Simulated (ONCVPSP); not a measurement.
**Plane-wave convergence, ONCV potential for Am (Z = 95)**

americium, optimised norm-conserving Vanderbilt (ONCV), made with ONCVPSP 4.0.1 (LDA (Perdew-Zunger), scalar-relativistic). Core [Xe] 4f14, reference 5d10 5f6 6s2 6p6 (charge +3). Waves: 6s: rc 2.40 bohr, ncon 3, nbas 7, qcut 6.1 1/bohr, 2 projectors, debl 0.3 Ha; 6p: rc 2.55 bohr, ncon 4, nbas 7, qcut 4.2 1/bohr, 3 projectors, debl 2.6 Ha; 5d: rc 1.20 bohr, ncon 4, nbas 9, qcut 11.4 1/bohr, 1 projector; 5f: rc 1.60 bohr, ncon 3, nbas 8, qcut 8.9 1/bohr, 2 projectors, debl 1 Ha. Local part: polynomial inside 0.75 bohr (lpopt 5, dvloc0 0 Ha). Core correction: Teter function, fcfact 4, rcfact 1.1.

In the s channel the program set the typed energies aside and used -2.870, 0.050 Ha. In the p channel the program set the typed energies aside and used -1.800, 0.050, 2.650 Ha. In the f channel the program set the typed energies aside and used -1.095, 0.250 Ha.

Task: For each optimised wave give the share of its norm inside rc, the residual kinetic energy above qcut (Ha) and the cutoffs (Ha) for errors of 10, 1, 0.1 and 0.01 mHa per electron.

Result:

```json
{"wave": "6s", "norm inside rc": "0.980", "residual KE": "9.5e-08", "10 mHa": "8.4", "1 mHa": "11.3", "0.1 mHa": "13.6", "0.01 mHa": "15.4"}
{"wave": "s projector 2", "norm inside rc": "0.070", "residual KE": "7.7e-08", "10 mHa": "6.7", "1 mHa": "10.5", "0.1 mHa": "13.2", "0.01 mHa": "15.2"}
{"wave": "6p", "norm inside rc": "0.931", "residual KE": "2.2e-05", "10 mHa": "4.2", "1 mHa": "5.3", "0.1 mHa": "6.6", "0.01 mHa": "18.1"}
{"wave": "p projector 2", "norm inside rc": "0.098", "residual KE": "2.0e-04", "10 mHa": "3.9", "1 mHa": "5.4", "0.1 mHa": "12.6", "0.01 mHa": "28.6"}
{"wave": "p projector 3", "norm inside rc": "0.075", "residual KE": "2.9e-03", "10 mHa": "6.0", "1 mHa": "10.5", "0.1 mHa": "26.0", "0.01 mHa": "35.6"}
{"wave": "5d", "norm inside rc": "0.904", "residual KE": "3.1e-06", "10 mHa": "41.6", "1 mHa": "50.0", "0.1 mHa": "56.6", "0.01 mHa": "62.6"}
{"wave": "5f", "norm inside rc": "0.786", "residual KE": "1.5e-04", "10 mHa": "31.1", "1 mHa": "35.8", "0.1 mHa": "46.3", "0.01 mHa": "150.5"}
{"wave": "f projector 2", "norm inside rc": "0.038", "residual KE": "5.1e-05", "10 mHa": "26.7", "1 mHa": "33.2", "0.1 mHa": "38.3", "0.01 mHa": "56.5"}
```

The occupied waves need 50 Ha and 57 Ha for 1 and 0.1 mHa. Note: ghosts flagged at negative energy: s at -826.7 eV, p at -346.7 eV, s at -24.3 eV; GHOST(+) flagged for p at 208.0 eV. A true bound ghost makes a file unfit for plane-wave use. 3 of 4 tests not solved or not reliable.

Run time: the ONCVPSP run behind this took 5.8 s (wall time) on one thread (processor not recorded).
